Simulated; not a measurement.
CH$_{6}$AlBClGa. Total charge 0; spin multiplicity 1. The bonds changed during the relaxation, so this is another structure than the one it started from.

```xyz
11

Al    0.828    0.599   -1.420
B     0.434   -1.020    0.141
C    -0.945   -1.155    0.670
Ga   -0.167    0.770    1.099
Cl   -1.026    1.948   -0.690
H     2.053    1.603   -1.358
H     0.376   -0.143   -2.749
H     1.333   -1.752    0.436
H    -1.803   -0.621    0.244
H    -1.260   -1.943    1.351
H     0.177    1.714    2.275
```

(1) List the harmonic frequencies (cm⁻¹, unscaled) at PBE0-D4/def2-TZVP. (Best estimate.)

(2) Is this a minimum?

(3) Give the ideal-gas thermochemistry at 298.15 K and 1 bar (rigid rotor, harmonic oscillator; point group C1, symmetry number 1).

(4) Rotational constants (cm⁻¹)?

Answers

(1) The calculation gave: 114, 163, 188, 196, 310, 325, 341, 360, 424, 438, 484, 553, 606, 633, 727, 763, 880, 928, 1020, 1198, 1457, 1907, 1923, 2048, 2618, 3061, 3165.

(2) Yes, all 27 modes are real.

(3) Zero-point energy 160.5 kJ/mol; H(298) − E = 185.2 kJ/mol; entropy 373.0 J/(mol·K), of which translation 172.2, rotation 117.7, vibration 83.0; G(298) − E = 74.0 kJ/mol.

(4) 0.08732, 0.06641, 0.04871.

Wall times of runs on this molecule (11 atoms): PBE0-D4/def2-TZVP relaxation, 96 s; PBE0-D4/def2-TZVP vibrational analysis, 3.1 min. They ran on 4 threads of Arm Neoverse V2. The hosts were shared, and the program was a development build.
